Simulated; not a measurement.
# Reading a saddle point

A first-order saddle point of ZnH₄O₂, singlet, PBE0-D4/def2-TZVP, with one imaginary mode of 1214i cm⁻¹:

```xyz
7
angstrom
Zn -0.0316 -0.0637 -0.4208
O -0.1191 -0.6797 1.4194
O 0.4068 -0.4352 -2.1115
H -0.4383 0.5667 1.2619
H -0.6810 1.3025 0.6404
H 0.6363 -0.9657 1.9407
H 0.2271 0.2749 -2.7301
```

Program: an electronic-structure code. Basis: def2-TZVPP and def2-QZVPP. Cores are frozen in the correlated methods. The 3s and 3p shells of Cu and Zn are frozen; filled d shells are correlated. Extrapolation: Hartree–Fock as exp(−7.88 √X), correlation as X^−2.97.

(1) Which contacts change along the imaginary mode, and what lies on either side? (A judgement: the text doesn't fix the answer.)

(2) Which side is lower, and how far does the saddle lie above each? (To be estimated.)

No T1 diagnostic of these runs exceeds 0.017.

## Answers

(1) The calculation gives: The step is ZnH₂O₂ ([OH][Zn][OH]) + H₂ → ZnH₂O ([OH][ZnH]) + H₂O (still joined by a long Zn–O bond), with the molecules in contact on both sides. Shortening one way: Zn1–H5, O2–H4; lengthening the same way: Zn1–O2, H4–H5.
| pair | one side (Å) | saddle (Å) | other side (Å) |
| --- | --- | --- | --- |
| Zn1–H5 | 2.49 | 1.85 | 1.53 |
| O2–H4 | 2.76 | 1.30 | 0.96 |
| Zn1–O2 | 1.77 | 1.94 | 2.25 |
| H4–H5 | 0.75 | 0.99 | 3.72 |

(2) Computed: The side with Zn1–H5, O2–H4 short is lower by 36.2 kJ/mol; the saddle lies 144.4 kJ/mol above it and 108.2 kJ/mol above the other (CCSD(T) at an estimated basis limit (MP2 extrapolated from triple and quadruple zeta, plus CCSD(T) − MP2 in triple zeta); electronic energies).

Labels in which every atom is bracketed show which atoms are joined, not bond orders.

For scale, one of the runs: CCSD(T)/def2-TZVPP, 182 basis functions, launched by `dft run in.yaml --threads 4 --pin off --events-out ev --progress --plain --max-ram 9574MiB`. Hardware: 4 CPU threads of an Arm Neoverse V2, shared host. Wall time 27 s; peak host memory 1.8 GiB.
